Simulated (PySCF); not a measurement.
# Finite-field polarisability of P⁺ (phosphorus, charge +1)

[Ne] 3s2 3p2, high-spin 3P determinant. All numbers are calculated (PySCF 2.14, the spin-free X2C one-electron Hamiltonian (Gaussian nucleus), in aug-cc-pVQZ-DK (7s6p4d3f2g, 84 functions)). Frozen: [Ne]. Energy changes in a uniform field (μhartree):

```tsv
axis	F (au)	HF	MP2	CCSD	CCSD(T)
x	0.0038	-100.858	-97.607	-97.270	-97.273
x	0.0076	-403.489	-390.501	-389.149	-389.160
y	0.0037	-99.952	-97.613	-96.690	-96.657
y	0.0074	-399.961	-390.614	-386.918	-386.787
```

By symmetry the remaining axis equals y.

Question: Derive α along x at CCSD(T) from the two fields.

Answer: With ΔE = −αF²/2 − γF⁴/24, α = −(16 ΔE(F) − ΔE(2F))/(6F²) = 13.47 bohr³.

Question: And the mean polarisability at each level?

Answer: The components xx, yy, zz at CCSD(T) are 13.47, 14.12, 14.12, the third axis being equal by symmetry to one of the two computed. Means: HF 14.39, MP2 14.01, CCSD 13.91, CCSD(T) 13.90 bohr³.
